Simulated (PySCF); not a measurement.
N2O, triplet, geometry from GFN2-xTB (a higher spin typed on purpose: for a closed-shell molecule this is an excited state). Base run: M062X/def2-SV(P) run with PySCF.

Geometry (Å):
```xyz
3

N     -1.1121     0.1877    -0.0880
N     -0.0667    -0.3724     0.0966
O      1.0314     0.1616    -0.0076
```
Charge 0, spin multiplicity 3.
Orbitals are unrestricted.
All else is at PySCF's defaults.
Base energy -184.32516 Eh.

The base run was repeated with changes; each row names its change, and settings that it needs were set with it.

```json
[
 {"change": "base", "ΔE vs base (µEh)": "0.0", "grid points": "41888", "electrons on the grid": "22.00000"},
 {"change": "grids.level = 2", "ΔE vs base (µEh)": "-0.7", "grid points": "33192", "electrons on the grid": "22.00000"},
 {"change": "grids.radi_method = delley", "ΔE vs base (µEh)": "-1.5", "grid points": "43976", "electrons on the grid": "22.00000"},
 {"change": "grids.atom_grid = (75, 302)", "ΔE vs base (µEh)": "0.0", "grid points": "41888", "electrons on the grid": "22.00000"},
 {"change": "grids.radi_method = mura_knowles", "ΔE vs base (µEh)": "-0.8", "grid points": "39944", "electrons on the grid": "22.00000"},
 {"change": "grids.atom_grid = (30, 110)", "ΔE vs base (µEh)": "-2234", "grid points": "7344", "electrons on the grid": "21.99992"},
 {"change": "grids.atom_grid = (150, 974)", "ΔE vs base (µEh)": "13.6", "grid points": "229624", "electrons on the grid": "22.00000"},
 {"change": "grids.prune = dft.gen_grid.treutler_prune", "ΔE vs base (µEh)": "29.0", "grid points": "37280", "electrons on the grid": "22.00000"},
 {"change": "grids.level = 7", "ΔE vs base (µEh)": "13.3", "grid points": "256536", "electrons on the grid": "22.00000"},
 {"change": "grids.radi_method = gauss_chebyshev", "ΔE vs base (µEh)": "0.5", "grid points": "41240", "electrons on the grid": "22.00000"},
 {"change": "grids.atom_grid = (50, 194)", "ΔE vs base (µEh)": "-9.5", "grid points": "19200", "electrons on the grid": "21.99999"}
]
```

Open shells are given as the SCF converged; they aren't shown to be the lowest states, and a large step between rows can be another state.
